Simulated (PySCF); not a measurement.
Cyclo-(Me2SnO)2, C4H12O2Sn2.
Z-matrix (Å and degrees, PBE0-D3(BJ)/def2-SVP geometry), rows numbered from 1:
```
Sn
C   1  2.1429
C   1  2.1432  2  117.20
O   1  2.0147  2  112.80  3  -132.68
Sn  4  2.0156  1   94.70  2  -112.25
C   5  2.1429  4  112.51  1   111.87
C   5  2.1425  4  111.91  1  -111.96
O   1  2.0146  2  112.45  3   132.85
H   2  1.0989  1  110.68  3    35.64
H   2  1.0983  1  108.60  3   155.93
H   2  1.0994  1  109.21  3   -84.79
H   3  1.0988  1  108.38  2   122.86
H   3  1.0991  1  108.19  2  -118.85
H   3  1.0985  1  111.62  2     1.88
H   6  1.0991  5  108.24  4  -111.98
H   6  1.0984  5  111.64  4   127.19
H   6  1.0989  5  108.25  4     6.37
H   7  1.0991  5  108.36  4   -22.96
H   7  1.0988  5  107.88  4    95.16
H   7  1.0986  5  111.82  4  -143.98
```

The closed-shell ground state was solved at several levels (PySCF, density fitting, gas phase). Atoms past krypton carry effective core potentials; spin–orbit coupling is left out.

```
                          level  basis functions  HOMO (eV)  LUMO (eV)  gap (eV)  dipole (D)
                 PBE0/def2-SVPD              286      -7.04      -0.45      6.59        0.03
PBE0/pcSseg-1 (def2-TZVP on Sn)              262      -7.01      -0.24      6.77        0.02
```

Task: Estimate the row for B3LYP/pcSseg-1 (def2-TZVP on Sn), a basis of 262 functions; the other rows only guide the guess.

Result: HOMO -6.75 eV, LUMO -0.56 eV, gap 6.19 eV, dipole 0.02 D.

Task: Over all these levels, which gives the widest orbital gap and which the narrowest?

Result: PBE0/pcSseg-1 (def2-TZVP on Sn) (global hybrid, 25 % exact exchange) has the widest, 6.77 eV, and B3LYP/pcSseg-1 (def2-TZVP on Sn) (global hybrid, 20 % exact exchange) the narrowest, 6.19 eV. The two share the basis. From the narrowest to the widest the HOMO moves by -0.26 eV and the LUMO by +0.32 eV.

Task: How far do the dipole and the HOMO energy spread over the levels?

Result: The dipole runs from 0.02 to 0.03 D (mean 0.02 D) and the HOMO from -7.04 to -6.75 eV.

One conformer stands for the species.

Wall-clock times with 20 atoms in the input: B3LYP/pcSseg-1 Sn:def2-TZVP NMR shielding, 1.8 min; PBE0/pcSseg-1 Sn:def2-TZVP NMR shielding, 2.1 min; TDDFT PBE0/def2-SVPD, 2.7 min. They ran on one thread of Intel Xeon Platinum 8375C. Each time covers all that its run computed. The hosts were shared with other jobs, which can slow a run.
